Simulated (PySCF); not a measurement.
Al2(mu-F)2(H)4 (Al2F2H4), SMILES [AlH2][F].[AlH2][F] (of the two monomers; the molecule is their bridged dimer), neutral, multiplicity 1. Coordinates come from a PBE-D3(BJ)/def2-SVP optimisation. The isomer is the one that the SMILES or the coordinates give; other isomers of the formula were not compared.

Method: PySCF with PBE-D3(BJ)/def2-SVP.

Harmonic wavenumbers (cm⁻¹): 113, 347, 390, 401, 428, 472, 480, 548, 568, 569, 640, 717, 725, 761, 1918, 1926, 1937, 1942. Rotational constants (GHz): 8.030, 3.714, 2.769; symmetry number 4.

### Question
Work out the zero-point energy and the ideal-gas rigid-rotor harmonic-oscillator thermochemistry at 298.15 K and 1 atm.

### Answer
ZPE = ½ Σ hcν = ½ × 14885 cm⁻¹ = 21.28 kcal/mol. H − E(el) = 25.82 kcal/mol. Entropy in cal/(mol K): translation 39.60, rotation 23.01, vibration 11.41, total 74.02. G − E(el) = 3.75 kcal/mol. Cp = 25.09 cal/(mol K). Modes under 150 cm⁻¹ make the vibrational entropy uncertain.
